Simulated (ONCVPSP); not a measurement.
Pseudopotential generation for Mg: ONCV, PBE, scalar-relativistic.

The input file (ONCVPSP 4.0.1):

```
# ATOM AND REFERENCE CONFIGURATION
# atsym  z   nc   nv     iexc    psfile
  Mg 12.00    1    3        4      upf
#
#   n    l    f
    1    0    2.00
    2    0    2.00
    2    1    6.00
    3    0    1.50
#
# PSEUDOPOTENTIAL AND OPTIMIZATION
# lmax
    1
#
#   l,   rc,      ep,       ncon, nbas, qcut
    0    0.95    0.00    4    7   14.20
    1    0.85    0.00    3    7   14.20
#
# LOCAL POTENTIAL
# lloc, lpopt,  rc(5),   dvloc0
    4    3    0.80   -1.00
#
# VANDERBILT-KLEINMAN-BYLANDER PROJECTORs
# l, nproj, debl
    0    2    0.50
    1    2    2.80
#
# MODEL CORE CHARGE
# icmod, fcfact, rcfact
    3    6.00    1.25
#
# LOG DERIVATIVE ANALYSIS
# epsh1, epsh2, depsh
   -5.00    5.00    0.04
#
# OUTPUT GRID
# rlmax, drl
    6.00    0.01
#
# TEST CONFIGURATIONS
# ncnf
    4
# nvcnf
#   n    l    f
    3
    2    0    2.00
    2    1    6.00
    3    0    2.00
#
    3
    2    0    2.00
    2    1    6.00
    3    0    1.00
#
    3
    2    0    2.00
    2    1    6.00
    3    0    0.00
#
    4
    2    0    2.00
    2    1    6.00
    3    0    0.00
    3    1    2.00
#
```

Command:

```bash
oncvpsp.x < Mg.dat > Mg.out
```

Resulting log (shortened: citation, most of the input echo, consistency checks and plot data are left out):

```
ONCVPSP  (Optimized Norm-Conservinng Vanderbilt PSeudopotential)
scalar-relativistic version 4.0.1

#   n    l    f        energy (Ha)
    1    0    2.00    -4.6450057E+01
    2    0    2.00    -3.0908771E+00
    2    1    6.00    -1.8695332E+00
    3    0    1.50    -2.9104377E-01

Reference configufation results
  iterations    24
  all-electron total energy (Ha)   -2.00164272D+02

Begin loop to  construct optimized pseudo wave functions
and semi-local pseudopoentials for all angular momenta

Calculating optimized projector #   1

 for l=   0

    Fraction of norm inside rc  0.818781
    Optimizing pswf for qcut=  14.19 a_B^-1,  ecut= 100.73 Ha
    Residual kinetic energy error=  1.28D-07 Ha

    Energy error per electron        Cutoff
         Ha          eV             Ha
         0.01000     0.27211       38.09
         0.00100     0.02721       57.36
         0.00010     0.00272       71.76
         0.00001     0.00027       82.83

Calculating optimized projector #   2

 for l=   0

    Fraction of norm inside rc  0.026135
    Optimizing pswf for qcut=  14.19 a_B^-1,  ecut= 100.73 Ha
    Residual kinetic energy error=  2.08D-08 Ha

    Energy error per electron        Cutoff
         Ha          eV             Ha
         0.01000     0.27211        9.96
         0.00100     0.02721       39.02
         0.00010     0.00272       59.68
         0.00001     0.00027       75.11

   Wellstate for l =  1  n =  4
     eigenvalue =   0.9305
     asymptotic potential =   1.4305
     half-point radius =  3.9353

Calculating optimized projector #   1

 for l=   1

    Fraction of norm inside rc  0.731391
    Optimizing pswf for qcut=  14.18 a_B^-1,  ecut= 100.52 Ha
    Residual kinetic energy error=  3.17D-05 Ha

    Energy error per electron        Cutoff
         Ha          eV             Ha
         0.01000     0.27211       68.06
         0.00100     0.02721       82.46
         0.00010     0.00272       93.95
         0.00001     0.00027      223.31

Calculating optimized projector #   2

 for l=   1

    Fraction of norm inside rc  0.033300
    Optimizing pswf for qcut=  14.18 a_B^-1,  ecut= 100.52 Ha
    Residual kinetic energy error=  8.66D-06 Ha

    Energy error per electron        Cutoff
         Ha          eV             Ha
         0.01000     0.27211       52.76
         0.00100     0.02721       72.49
         0.00010     0.00272       87.35
         0.00001     0.00027      100.65

Construct Vanderbilt / Kleinmman-Bylander projectors

B matrix Hermiticity error, ll=   0
   1   2    1.7646E-04

  Orthonormal projector coefficients  1.2177E+01  1.6330E+00

B matrix Hermiticity error, ll=   1
   1   2   -1.9480E-04

  Orthonormal projector coefficients -1.3803E+01 -3.1601E+00

Model core correction analysis
  based on d2Exc/dn_idn_j

d2excae - all-electron derivatives

   -6.954547D-02   -6.211409D-02   -3.318172D-03
   -6.211532D-02   -6.482677D-02   -3.742763D-03
   -3.316514D-03   -3.740894D-03   -4.658684D-02

d2excps - pseudofunction derivatives with no core correction

   -6.834045D-02   -6.504395D-02   -3.322878D-03
   -6.504515D-02   -6.633610D-02   -3.870841D-03
   -3.321033D-03   -3.868986D-03   -4.658934D-02

rms 2nd derivative error    1.525014E-03

rmatch, rhocmatch    0.2268   65.4918

Teter function model core charge with specified parameters

d2excps - pseudofunction derivatives with core correction

   -6.514780D-02   -6.477593D-02   -3.124455D-03
   -6.477596D-02   -6.686452D-02   -3.848279D-03
   -3.122745D-03   -3.846432D-03   -4.657709D-02

rms 2nd derivative error    2.048136E-03

Pseudoatom total energy  -62.768120

Diagnostic tests using Vanderbilt-Kleinman-Bylander pseudopotentials
  1 or more projectors used as specified by nproj input data

   l    rcore       rmatch      e in        delta e   norm test  slope test

   0   0.9532359   0.9821782  -3.0908771  -0.0000031   1.0001162   1.0001316
   0   0.9532359   0.9821782  -0.2910438   0.0000055   1.0000876   1.0000591

   1   0.8508221   0.8766549  -1.8695332  -0.0000956   1.0001068   1.0001065
   1   0.8508221   0.8766549   0.9304668  -0.0000019   1.0002754   1.0002754

 Testing for bound ghosts
   n   l    E NL Schr. Eq   E Basis Diag.   E Cutoff

   1   0       -3.090880       -3.090404    207.44
   2   0       -0.291038        0.320053    207.44

   2   1       -1.869629       -1.863731    306.77

 Testing for highly-localized positive-energy ghosts
       l    <radius>/rc     E Basis Diag.   E Cutoff

Test configuration 0

   n   l     f        eae           eps        diff
   1   0  2.0000  -46.45005748
   2   0  2.0000   -3.09087706   -3.09088014   -3.08D-06
   2   1  6.0000   -1.86953323   -1.86962881   -9.56D-05
   3   0  1.5000   -0.29104377   -0.29103826    5.51D-06

    Total energies and differences
      AE_ref= -2.00164272D+02  AE_tst= -2.00164272D+02  dif=  0.00D+00
      PS_ref= -6.27681200D+01  PS_tst= -6.27681200D+01  dif= -1.71D-13
      PSP excitation error=  1.71D-13

Test configuration 1

   n   l     f        eae           eps        diff
   1   0  2.0000  -46.29130288
   2   0  2.0000   -2.93426666   -2.93420340    6.33D-05
   2   1  6.0000   -1.71302518   -1.71309160   -6.64D-05
   3   0  2.0000   -0.17292380   -0.17291854    5.26D-06

    Total energies and differences
      AE_ref= -2.00164272D+02  AE_tst= -2.00279817D+02  dif= -1.16D-01
      PS_ref= -6.27681200D+01  PS_tst= -6.28836645D+01  dif= -1.16D-01
      PSP excitation error=  6.88D-08

Test configuration 2

   n   l     f        eae           eps        diff
   1   0  2.0000  -46.63013699
   2   0  2.0000   -3.26756754   -3.26767882   -1.11D-04
   2   1  6.0000   -2.04605563   -2.04620357   -1.48D-04
   3   0  1.0000   -0.41813532   -0.41813283    2.49D-06

    Total energies and differences
      AE_ref= -2.00164272D+02  AE_tst= -1.99987287D+02  dif=  1.77D-01
      PS_ref= -6.27681200D+01  PS_tst= -6.25911328D+01  dif=  1.77D-01
      PSP excitation error= -1.83D-06

Test configuration 3

   n   l     f        eae           eps        diff
   1   0  2.0000  -47.04686345
   2   0  2.0000   -3.67376858   -3.67423978   -4.71D-04
   2   1  6.0000   -2.45137639   -2.45176318   -3.87D-04

    Total energies and differences
      AE_ref= -2.00164272D+02  AE_tst= -1.99435128D+02  dif=  7.29D-01
      PS_ref= -6.27681200D+01  PS_tst= -6.20389577D+01  dif=  7.29D-01
      PSP excitation error= -1.81D-05

Test configuration 4

   n   l     f        eae           eps        diff
   1   0  2.0000  -46.43869916
   2   0  2.0000   -3.07869091   -3.07893335   -2.42D-04
   2   1  6.0000   -1.85644704   -1.85707240   -6.25D-04
   3   1  2.0000   -0.09782219   -0.09782357   -1.38D-06

    Total energies and differences
      AE_ref= -2.00164272D+02  AE_tst= -2.00015846D+02  dif=  1.48D-01
      PS_ref= -6.27681200D+01  PS_tst= -6.26197025D+01  dif=  1.48D-01
      PSP excitation error=  9.11D-06
```

The run took about 2.5 s on one core of a shared server CPU.
